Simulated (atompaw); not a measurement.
# LDA (PW92) PAW (atompaw) dataset for O, scalar-relativistic all-electron reference.

The input file (atompaw 4.2.0.5):

```
O 8
LDA-PW scalarrelativistic loggrid 1500 logderivrange -4 5 226
2 2 0 0 0 0
2 1 4
0 0 0
c
v
v
2
1.50 1.10 1.25 1.10
y
0.3
n
y
-0.25
n
y
-0.15
y
0.55
n
bloechl besselshape
3 0 ultrasoft
PWSCFOUT
UPFDX 0.0125d0 UPFXMIN -7.d0 UPFZMESH 8.d0
END
```

Command:

```bash
atompaw < O.input > O.log
```

Resulting log (summary file):

```
[... start of the log left out ...]
   Valence                  :      -40.16601711166835

 PAW parameters:
       lmax =            2
         rc =    1.5036989599073352
        irc =          975
   rc_shape =    1.1022892141817053
    rc_vloc =    1.2537735582579268
    rc_core =    1.1022892141817053
   Vloc: Non norm-conserving form with l= 3;e=   0.0000E+00
   Projector type: Bloechl + Gram-Schmidt ortho.
   Bessel compensation charge shape zeroed at   1.1023E+00

 Number of basis functions     6
 No.   n  nodes  l      Energy         Cp coeff         Occ
  1    2    1    0   -0.1745850E+01 -0.3347805E+01  0.2000000E+01
  2  999    2    0    0.3000000E+00 -0.4305629E+01  0.0000000E+00
  3    2    0    1   -0.6760078E+00  0.6295692E+01  0.4000000E+01
  4  999    1    1   -0.2500000E+00  0.5020802E+02  0.0000000E+00
  5  999    0    2   -0.1500000E+00  0.8213495E+00  0.0000000E+00
  6  999    1    2    0.5500000E+00  0.6051187E+02  0.0000000E+00

 Eigenvalues of overlap operator (in the basis of projectors):
    1       -3.00607814E-01
    2        4.81970847E-03
    3        1.16247619E-02
    4        1.13316964E+00
    5        3.40216647E+00
    6        1.00600531E+01

The overlap operator has at least one negative eigenvalue!
It might be not positive definite...
Program is stopping.
This probably means that your projectors are too similar
or that your PAW basis is incomplete.
Advice: try to change your input parameters (f.i. : reference energies).
```

The run stopped because the overlap operator built from these waves and projectors is not positive definite.

The run took about 0.91 s on one core of a shared server CPU.
